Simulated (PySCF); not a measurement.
The PySCF input:
```python
from pyscf import gto, scf

mol = gto.M(
    atom='''
C     0.003763    0.162179   -1.249589
Cl   -0.001562    0.000183    0.619069
H     0.884064   -0.491403   -1.511094
H    -0.880087   -0.484781   -1.515547
''',
    basis='cc-pv(d+d)z',
    charge=-1,
    spin=0,
    verbose=4,
)

mf = scf.RHF(mol)
mf = mf.density_fit(auxbasis='def2-universal-jkfit')
mf.kernel()
```

### Question
Predict the HOMO-LUMO gap from DF-HF/cc-pV(D+d)Z (PySCF).

### Answer
12.43 eV. The LUMO of this anion lies above zero, so it is unbound, and its energy is set by the basis, which has no diffuse functions. Adding them would lower the LUMO and shrink the gap.

### Question
Estimate the total energy that DF-HF/cc-pV(D+d)Z returns for this input.

### Answer
-498.453569 Ha

### Question
Estimate the HOMO energy that DF-HF/cc-pV(D+d)Z returns for this input.

### Answer
-1.58 eV

### Question
What is the computed nuclear repulsion energy (DF-HF/cc-pV(D+d)Z)?

### Answer
42.3385 Eh
